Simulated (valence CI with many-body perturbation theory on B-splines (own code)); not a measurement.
## Fm68+: one-electron terms

Level of theory: relativistic CI+MBPT: four valence electrons over a frozen Dirac-Fock core [Ar] 3d10, a basis of 11 s, 11 p, 10 d, 8 f, 5 g, 2 h functions for each j, with the one-electron correlation potential Σ1, the two-electron term Σ2, the three-electron term Σ3, Breit, model QED; selected CI, second order for the rest, scaled by the run's own slope (own B-spline code, finite nucleus).

The last digits are not significant, and no measured levels were compared; by estimate large intervals hold to a few tenths of a per cent, small ones and those within an open d or f shell to about a per cent. Among the levels kept, up to 610 cm⁻¹ of a level comes from second order outside the variational space, and about a tenth of that is noise between levels of different J, which matters for small intervals.

These are the spectroscopic orbitals of the CI (the correlating ones are not listed), shaped by the core and the other valence electrons. h is the expectation value of the core's Dirac-Fock operator, without the valence repulsion; Σ1 is computed up to l = 3 at one energy for each symmetry, that of its lowest orbital but kept below the first core excitation, so for empty shells it is not the orbital's own correlation shift; Breit and QED include the response of the core.

| Orbital | h (hartree) | Σ1 (cm⁻¹) | Breit (cm⁻¹) | QED (cm⁻¹) | ⟨r⟩ (bohr) |
| --- | --- | --- | --- | --- | --- |
| 4s1/2 | -215.76 | -17900 | 54208 | 40820 | 0.2533 |
| 5s1/2 | -129.9 | -6558 | 24346 | 19001 | 0.4224 |
| 6s1/2 | -86.736 | -3207 | 12730 | 10233 | 0.6360 |
| 7s1/2 | -61.995 | -1836 | 7590 | 6151 | 0.8925 |
| 8s1/2 | -46.505 | -1156 | 4891 | 3983 | 1.192 |
| 9s1/2 | -36.169 | -777 | 3336 | 2726 | 1.536 |
| 4p1/2 | -209.45 | -19778 | 84618 | 7005 | 0.2477 |
| 5p1/2 | -126.79 | -7292 | 38454 | 3278 | 0.4202 |
| 6p1/2 | -85.006 | -3613 | 20192 | 1790 | 0.6362 |
| 7p1/2 | -60.936 | -2082 | 12129 | 1084 | 0.8954 |
| 8p1/2 | -45.812 | -1317 | 7854 | 705 | 1.198 |
| 9p1/2 | -35.691 | -888 | 5377 | 484 | 1.544 |
| 4p3/2 | -190.51 | -14658 | 40741 | 8169 | 0.2743 |
| 5p3/2 | -117.76 | -5966 | 19117 | 3920 | 0.4541 |
| 6p3/2 | -80 | -3086 | 12067 | 2180 | 0.6773 |
| 7p3/2 | -57.877 | -1822 | 7359 | 1336 | 0.9438 |
| 8p3/2 | -43.807 | -1170 | 4818 | 878 | 1.254 |
| 9p3/2 | -34.307 | -798 | 3326 | 607 | 1.607 |
| 4d3/2 | -181.57 | -17989 | 36492 | -1137 | 0.2601 |
| 5d3/2 | -113.42 | -7058 | 17345 | -466 | 0.4444 |
| 6d3/2 | -77.577 | -3616 | 9591 | -238 | 0.6718 |
| 7d3/2 | -56.388 | -2126 | 5870 | -139 | 0.9426 |
| 8d3/2 | -42.827 | -1364 | 3853 | -88.1 | 1.257 |
| 4d5/2 | -177.82 | -16093 | 23556 | 600 | 0.2669 |
| 5d5/2 | -111.57 | -6298 | 10725 | 365 | 0.4528 |
| 6d5/2 | -76.527 | -3229 | 5987 | 226 | 0.6818 |
| 7d5/2 | -55.736 | -1902 | 3629 | 147 | 0.9543 |
| 8d5/2 | -42.395 | -1221 | 2369 | 100 | 1.270 |
| 4f5/2 | -168.63 | -16873 | 17232 | -1260 | 0.2370 |
| 5f5/2 | -107.43 | -5557 | 7268 | -595 | 0.4283 |
| 6f5/2 | -74.265 | -2794 | 3792 | -332 | 0.6616 |
| 7f5/2 | -54.358 | -1649 | 2262 | -204 | 0.9382 |
| 4f7/2 | -167.44 | -15440 | 8416 | -433 | 0.2400 |
| 5f7/2 | -106.78 | -5125 | 3634 | -178 | 0.4319 |
| 6f7/2 | -73.881 | -2599 | 1969 | -93.3 | 0.6658 |
| 7f7/2 | -54.115 | -1543 | 1192 | -55.4 | 0.9430 |
| 5g7/2 | -104.47 |  | 1022 | -174 | 0.3878 |
| 6g7/2 | -72.599 |  | 809 | -117 | 0.6239 |
| 7g7/2 | -53.327 |  | 556 | -78.4 | 0.9034 |
| 5g9/2 | -104.18 |  | 194 | 21.1 | 0.3896 |
| 6g9/2 | -72.427 |  | 157 | -1.8 | 0.6260 |
| 7g9/2 | -53.217 |  | 103 | -5.4 | 0.9058 |
| 6h9/2 | -72.154 |  |  |  | 0.5602 |
| 6h11/2 | -72.043 |  |  |  | 0.5616 |

Among the shells of the start configuration 4s2 4p2, Σ1 is largest in size for 4p1/2, where it is 0.043 % of h.

Lowest root of each symmetry, sizes in configuration state functions:

```csv
J,Parity,Roots,Reference,Variational,Second order,Change by selected CI (cm⁻¹),Change by second order (cm⁻¹)
0,even,10,43,19725,50811,-9147,0
1,even,15,88,32000,205368,-7926,-24
2,even,23,127,31995,346783,-8487,-92
3,even,15,108,31992,366174,-10192,-161
4,even,11,91,31999,352767,-15020,-172
5,even,3,52,29553,251614,-8235,-24
0,odd,8,43,22690,72698,-7320,-2
1,odd,22,114,32000,279492,-8377,-79
2,odd,29,145,31997,416936,-7173,-177
3,odd,26,140,31994,472820,-12130,-262
4,odd,18,113,31997,453601,-17685,-202
5,odd,8,76,31998,353253,-13626,-188
6,odd,2,41,26143,227038,-13167,-25
```

Timing: the run behind this took 2.6 min (wall time) on one thread of Arm Neoverse V1. The host was shared with other jobs, which can slow a run.
